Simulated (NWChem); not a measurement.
System: BH4OCl; SMILES of its parts BCl.O

Input file for NWChem:

```
start job
memory heap 200 mb stack 900 mb global 1100 mb
geometry units angstroms noautoz
  B      0.840554    -0.411776     0.000000
  H      1.424218    -0.621279    -1.039092
  H      1.424218    -0.621279     1.039092
  Cl    -0.119320     1.162380     0.000000
  O     -0.340422    -1.565664     0.000000
  H     -0.903619    -1.391556    -0.771090
  H     -0.903619    -1.391556     0.771090
end
basis spherical
  B library def2-svp
  H library def2-svp
  Cl library def2-svp
  O library def2-svp
end
dft
  xc xwpbe 1.00 cpbe96 1.0 hfexch 1.00
  cam 0.05 cam_alpha 0.0 cam_beta 1.0
  iterations 150
  vectors input atomic output neutral.movecs
end
task dft energy
charge 1
dft
  odft
  mult 2
  vectors input atomic output cation.movecs
end
task dft energy
```

Parts of the log:

```
             Northwest Computational Chemistry Package (NWChem) 7.3.0
             --------------------------------------------------------

 CS  symmetry detected

                             Geometry "geometry" -> ""
                             -------------------------

 Output coordinates in angstroms (scale by  1.889725989 to convert to a.u.)

  No.       Tag          Charge          X              Y              Z
 ---- ---------------- ---------- -------------- -------------- --------------
    1 B                    5.0000     0.82922308    -0.43973870     0.00000000
    2 H                    1.0000     1.41436034    -0.64509097    -1.03909200
    3 H                    1.0000     1.41436034    -0.64509097     1.03909200
    4 Cl                  17.0000    -0.14180707     1.12756015     0.00000000
    5 O                    8.0000    -0.34352771    -1.60198541     0.00000000
    6 H                    1.0000    -0.90794710    -1.43188188    -0.77109000
    7 H                    1.0000    -0.90794710    -1.43188188     0.77109000

 Effective nuclear repulsion energy (a.u.)      97.6546189433

      Symmetry information
      --------------------

 Group name             Cs
 Group number              2
 Group order               2
 No. of unique centers     5

  pbe96 is a nonlocal functional; adding pw91lda local functional.

                                 NWChem DFT Module
                                 -----------------

 Summary of "ao basis" -> "ao basis" (spherical)
 ------------------------------------------------------------------------------
       Tag                 Description            Shells   Functions and Types
 ---------------- ------------------------------  ------  ---------------------
 B                          def2-svp                 6       14   3s2p1d
 H                          def2-svp                 3        5   2s1p
 Cl                         def2-svp                 8       18   4s3p1d
 O                          def2-svp                 6       14   3s2p1d

      Symmetry analysis of basis
      --------------------------

        a'         43
        a"         23

            General Information
            -------------------
          SCF calculation type: DFT
          Wavefunction type:  closed shell.
          No. of atoms     :     7
          No. of electrons :    34
           Alpha electrons :    17
            Beta electrons :    17
          Charge           :     0
          Spin multiplicity:     1
          Use of symmetry is: on ; symmetry adaption is: on
          Maximum number of iterations: 150
          AO basis - number of functions:    66
                     number of shells:    32
          Convergence on energy requested:  1.00D-06
          Convergence on density requested:  1.00D-05
          Convergence on gradient requested:  5.00D-04

              XC Information
              --------------
                     Hartree-Fock (Exact) Exchange  1.000
                     LC-wPBE(h)Exchange Functional  1.000
            Perdew 1991 LDA Correlation Functional  1.000 local
           PerdewBurkeErnz. Correlation Functional  1.000 non-local

           Range-Separation Parameters
           ---------------------------
           Alpha           :  0.00
           Beta            :  1.00
           Gamma           :  0.05
           Short-Range HF  :     F

             Grid Information
             ----------------
          Grid used for XC integration:  medium
          Radial quadrature: Mura-Knowles
          Angular quadrature: Lebedev.
          Tag              B.-S. Rad. Rad. Pts. Rad. Cut. Ang. Pts.
          ---              ---------- --------- --------- ---------
          B                   0.85       49           8.0       434
          H                   0.35       45           9.0       434
          Cl                  1.00       88           8.0       590
          O                   0.60       49           8.0       434
          Grid pruning is: on
          Number of quadrature shells:   276
          Spatial weights used:  Erf1

      Superposition of Atomic Density Guess
      -------------------------------------

 Sum of atomic energies:        -560.51578376

      Non-variational initial energy
      ------------------------------

 Total energy =    -561.523496
 1-e energy   =    -966.015435
 2-e energy   =     306.837320
 HOMO         =      -0.349624
 LUMO         =       0.069064

      Symmetry analysis of molecular orbitals - initial
      -------------------------------------------------

  Numbering of irreducible representations:

     1 a'          2 a"

  Orbital symmetries:

     1 a'          2 a'          3 a'          4 a'          5 a"
     6 a'          7 a'          8 a'          9 a'         10 a'
    11 a"         12 a'         13 a'         14 a"         15 a'
    16 a'         17 a"         18 a'         19 a'         20 a"
    21 a'         22 a'         23 a"         24 a'         25 a'
    26 a"         27 a'

   convergence    iter        energy       DeltaE   RMS-Dens  Diis-err
 ---------------- ----- ----------------- --------- --------- ---------
 d= 0,ls=0.0,diis     1   -562.1179010420 -6.60D+02  1.31D-02  4.33D-01
 d= 0,ls=0.0,diis     2   -562.1440990176 -2.62D-02  7.06D-03  1.85D-01
 d= 0,ls=0.0,diis     3   -562.1628050359 -1.87D-02  2.35D-03  3.74D-02
 d= 0,ls=0.0,diis     4   -562.1675332459 -4.73D-03  3.42D-04  1.33D-03
 d= 0,ls=0.0,diis     5   -562.1676356342 -1.02D-04  1.69D-04  2.61D-04
  Resetting Diis
 d= 0,ls=0.0,diis     6   -562.1676629729 -2.73D-05  2.06D-05  3.96D-06
 d= 0,ls=0.0,diis     7   -562.1676633869 -4.14D-07  9.53D-06  2.02D-07

         Total DFT energy =     -562.167663386858
      One electron energy =     -968.443344281956
           Coulomb energy =      350.680968953480
    Exchange-Corr. energy =      -42.059907001731
 Nuclear repulsion energy =       97.654618943349

 Numeric. integr. density =       33.999998770451

                  Occupations of the irreducible representations
                  ----------------------------------------------

                     irrep           alpha         beta
                     --------     --------     --------
                     a'               13.0         13.0
                     a"                4.0          4.0

                       DFT Final Molecular Orbital Analysis
                       ------------------------------------

 Vector   15  Occ=2.000000D+00  E=-3.223385D-01  Symmetry=a'
              MO Center=  4.5D-01,  1.6D-01,  7.5D-16, r^2= 2.8D+00
   Bfn.  Coefficient  Atom+Function         Bfn.  Coefficient  Atom+Function
  ----- ------------  ---------------      ----- ------------  ---------------
    36      0.380659  4 Cl py                33      0.319330  4 Cl py
     4     -0.254128  1 B  px                 5      0.210519  1 B  py
    30      0.186057  4 Cl py                15      0.180198  2 H  s
    20      0.180198  3 H  s                 47      0.159532  5 O  py
    35     -0.157774  4 Cl px                32     -0.133295  4 Cl px

 Vector   16  Occ=2.000000D+00  E=-2.767160D-01  Symmetry=a'
              MO Center= -8.6D-02,  8.5D-01,  4.1D-16, r^2= 1.8D+00
   Bfn.  Coefficient  Atom+Function         Bfn.  Coefficient  Atom+Function
  ----- ------------  ---------------      ----- ------------  ---------------
    35      0.524612  4 Cl px                32      0.392093  4 Cl px
    36      0.318821  4 Cl py                29      0.229312  4 Cl px
    33      0.219436  4 Cl py                47      0.170410  5 O  py
    30      0.130146  4 Cl py                45      0.114949  5 O  s
    50      0.113288  5 O  py                15     -0.068112  2 H  s

 Vector   17  Occ=2.000000D+00  E=-2.479680D-01  Symmetry=a"
              MO Center=  3.1D-01,  5.4D-01, -1.1D-15, r^2= 2.5D+00
   Bfn.  Coefficient  Atom+Function         Bfn.  Coefficient  Atom+Function
  ----- ------------  ---------------      ----- ------------  ---------------
    37      0.556081  4 Cl pz                34      0.402931  4 Cl pz
    31      0.234881  4 Cl pz                 6      0.233091  1 B  pz
    16      0.215421  2 H  s                 21     -0.215421  3 H  s
    15      0.207503  2 H  s                 20     -0.207503  3 H  s
     9      0.049954  1 B  pz                57     -0.042695  6 H  s

 Vector   18  Occ=0.000000D+00  E=-4.295342D-03  Symmetry=a'
              MO Center= -9.3D-01, -1.3D+00, -1.3D-15, r^2= 3.1D+00
   Bfn.  Coefficient  Atom+Function         Bfn.  Coefficient  Atom+Function
  ----- ------------  ---------------      ----- ------------  ---------------
    45      0.885040  5 O  s                 58     -0.747267  6 H  s
    63     -0.747267  7 H  s                 49     -0.270637  5 O  px
    44      0.243927  5 O  s                  3      0.224993  1 B  s
    46     -0.218237  5 O  px                57     -0.181056  6 H  s
    62     -0.181056  7 H  s                 35     -0.173104  4 Cl px

 Vector   19  Occ=0.000000D+00  E= 6.360249D-02  Symmetry=a"
              MO Center= -1.0D+00, -1.4D+00,  9.7D-16, r^2= 2.9D+00
   Bfn.  Coefficient  Atom+Function         Bfn.  Coefficient  Atom+Function
  ----- ------------  ---------------      ----- ------------  ---------------
    58      1.195459  6 H  s                 63     -1.195459  7 H  s
    51      0.570311  5 O  pz                48      0.404513  5 O  pz
    57      0.214846  6 H  s                 62     -0.214846  7 H  s
     9      0.152455  1 B  pz                16      0.103001  2 H  s
    21     -0.103001  3 H  s                  6     -0.054703  1 B  pz

[...]
```

Level: LC-wPBE (HJS exchange hole, range parameter 0.05 per bohr)/def2-SVP, vertical spin-unrestricted ions. Coordinates come from a PBE0/def2-SVP optimisation.
